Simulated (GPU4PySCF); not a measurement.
GPU4PySCF input file for Mo(Cp)2(Cl)2 (C₁₀H₁₀Cl₂Mo), SMILES [Cl][Mo+2][Cl].c1[cH-]ccc1.c1cc[cH-]c1 (of its parts, which are bonded in the computed structure), neutral, multiplicity 1, PBE-D3(BJ)/def2-TZVP. 

```python
import numpy as np
import cupy as cp
from pyscf import gto, lo
from gpu4pyscf import dft
import os
os.environ['JAX_PLATFORMS'] = 'cpu'
from ase import Atoms, units
from ase.calculators.calculator import Calculator, all_changes
from sella import Sella

mol = gto.M(
    atom='''
    Mo    0.08982129   -0.03280194   -0.00236638
    C     1.51914653   -1.43530375    1.05915815
    C     0.44405129   -2.24545371    0.57536373
    C    -0.70643158   -1.87625909    1.31492976
    C    -0.36703002   -0.83869480    2.19854116
    C     1.01203555   -0.53363319    2.04344568
    H     2.55228068   -1.54123258    0.78818346
    H     0.50156309   -3.02825118   -0.16048607
    H    -1.69926017   -2.25438807    1.15411453
    H    -1.05873799   -0.30217052    2.82151011
    H     1.56976621    0.18994550    2.61129318
    C     0.61292698    1.91584280   -1.30726293
    C     0.15619921    0.92179657   -2.18815369
    C     1.01703213   -0.20554002   -2.09789340
    C     2.03414262    0.13527301   -1.15574469
    C     1.76320758    1.43890781   -0.63265777
    H     0.10968499    2.84306396   -1.10341879
    H    -0.74803716    0.97197774   -2.76627423
    H     0.94599577   -1.10671143   -2.68088976
    H     2.90233572   -0.45709966   -0.93812300
    H     2.34898128    1.98384680    0.08672754
    Cl   -2.10947538   -0.58919856   -0.97430126
    Cl   -1.19103924    1.79020370    1.05832449
    ''',
    basis='def2-TZVP',
    ecp={'Mo': 'def2-tzvp'},
    charge=0,
    spin=0,
    max_memory=12000,
    verbose=3,
)
mf = dft.RKS(mol, xc='pbe').density_fit(auxbasis='def2-universal-jkfit')
mf.disp = 'd3bj'
mf.grids.atom_grid = (99, 590)
mf.conv_tol = 1e-9
mf.max_cycle = 100
mf.kernel()
grad = mf.nuc_grad_method()
scan = grad.as_scanner()
scan.verbose = scan.base.verbose = 0
class SCF(Calculator):
    implemented_properties = ['energy', 'forces']
    def calculate(self, atoms=None, properties=None, system_changes=all_changes):
        super().calculate(atoms, properties, system_changes)
        e, g = scan(mol.set_geom_(self.atoms.positions, unit='Angstrom', inplace=False))
        assert scan.converged
        self.results = {'energy': float(e) * units.Hartree, 'forces': -np.asarray(g) * units.Hartree / units.Bohr}
atoms = Atoms(mol.elements, mol.atom_coords(unit='Angstrom'), calculator=SCF())
conv = Sella(atoms, order=0, internal=True, allow_fragments=True).run(fmax=0.003, steps=200)
mol_eq = mol.set_geom_(atoms.positions, unit='Angstrom', inplace=False)
print(mol_eq.tostring(format='xyz'))
mf.reset(mol_eq)
mf.verbose = 3
mf.kernel()
```

It prints:

```
converged SCF energy = -1375.16310900815
     Step          Energy         fmax         cmax       rtrust          rho
Sella   0   -37420.094206       0.3460       0.0000       0.1000       1.0000
Sella   1   -37420.130820       0.3460       0.0000       0.1000       1.1535
Sella   2   -37420.136937       0.2271       0.0000       0.1000       1.4437
Sella   3   -37420.141376       0.1966       0.0000       0.1000       1.3710
Sella   4   -37420.143742       0.1580       0.0000       0.1000       1.3471
Sella   5   -37420.144608       0.1008       0.0000       0.1000       1.2599
Sella   6   -37420.144853       0.0528       0.0000       0.1000       1.4189
Sella   7   -37420.145036       0.0336       0.0000       0.1000       1.3665
Sella   8   -37420.145126       0.0250       0.0000       0.1000       1.2549
Sella   9   -37420.145154       0.0178       0.0000       0.1000       1.3200
Sella  10   -37420.145182       0.0139       0.0000       0.1000       1.4364
Sella  11   -37420.145264       0.0146       0.0000       0.1000       1.3917
Sella  12   -37420.145429       0.0267       0.0000       0.1000       1.2204
Sella  13   -37420.145555       0.0335       0.0000       0.1000       1.0870
Sella  14   -37420.145626       0.0196       0.0000       0.1000       1.0739
Sella  15   -37420.145689       0.0295       0.0000       0.1000       1.1273
Sella  16   -37420.145739       0.0394       0.0000       0.1000       1.1771
Sella  17   -37420.145765       0.0412       0.0000       0.1000       1.3938
Sella  18   -37420.145780       0.0352       0.0000       0.1000       1.5117
Sella  19   -37420.145793       0.0261       0.0000       0.1000       1.2750
Sella  20   -37420.145799       0.0144       0.0000       0.1000       1.0251
Sella  21   -37420.145802       0.0060       0.0000       0.1000       1.1226
Sella  22   -37420.145805       0.0043       0.0000       0.1000       1.7958
Sella  23   -37420.145808       0.0031       0.0000       0.1000       2.7230
23
XYZ from PySCF
Mo          0.10181848       -0.03410651       -0.00026160
C           1.51292092       -1.46374362        1.00049418
C           0.39378840       -2.23897940        0.52938726
C          -0.73191429       -1.83907502        1.31180609
C          -0.33524595       -0.82026047        2.20349212
C           1.05378835       -0.54663734        2.01197015
H           2.54543440       -1.61592255        0.71447731
H           0.40872769       -3.03051531       -0.21212374
H          -1.74944191       -2.18431409        1.16998730
H          -1.00118384       -0.26314930        2.85215744
H           1.65171742        0.15658616        2.58160999
C           0.56472547        1.89980198       -1.30814742
C           0.16855905        0.88014121       -2.19910182
C           1.06031199       -0.22737313       -2.06716926
C           2.05080474        0.16105039       -1.09587495
C           1.71989285        1.46746277       -0.58728066
H           0.01768918        2.81737094       -1.12527157
H          -0.72973217        0.89401107       -2.80534347
H           1.03500039       -1.14199538       -2.64977498
H           2.95020305       -0.39335032       -0.86183647
H           2.27787500        2.05151243        0.13664771
Cl         -2.09530477       -0.55875772       -0.97063037
Cl         -1.17127508        1.77436261        1.07480659
converged SCF energy = -1375.16500536059
```

The run converged.
